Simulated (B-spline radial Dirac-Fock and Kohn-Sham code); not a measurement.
Calculated with a radial finite-basis atomic code, using relaxed Dirac-Fock hole states (ΔSCF) with Breit and QED corrections and a finite nucleus. Free atoms and ions in their tabulated ground configurations, energies from the vacuum level.

Q: Order these levels by binding energy, lowest first.
A. Tl⁶⁺ 3s
B. Sn⁴⁺ 2p1/2
C. Rn²⁺ 3d5/2
D. Bh⁴⁺ 4p1/2
E. Pa⁷⁺ 3d5/2
F. Cm 3d5/2

A: D (2358.2 eV), C (2914.6 eV), E (3541.3 eV), A (3807.9 eV), F (4020.7 eV), B (4210.9 eV).

Q: Order these levels by binding energy, lowest first.
A. Pd⁺ 1s
B. Md 2p3/2
C. Am³⁺ 2p1/2
D. Np⁺ 2p3/2
E. U⁶⁺ 2s
F. Th²⁺ 2p1/2

A: D (17622.1 eV), F (19710.1 eV), B (21359.4 eV), E (21850.9 eV), C (22984.5 eV), A (24368.6 eV).

Q: Order these levels by binding energy, lowest first.
A. Cm⁵⁺ 4d3/2
B. Te³⁺ 3s
C. Tm⁴⁺ 4s
D. Hs³⁺ 4f7/2
E. V⁷⁺ 2p1/2
F. Lr⁷⁺ 4f5/2

A: C (536.9 eV), E (684.2 eV), F (802.5 eV), D (876.4 eV), A (997.4 eV), B (1052.5 eV).
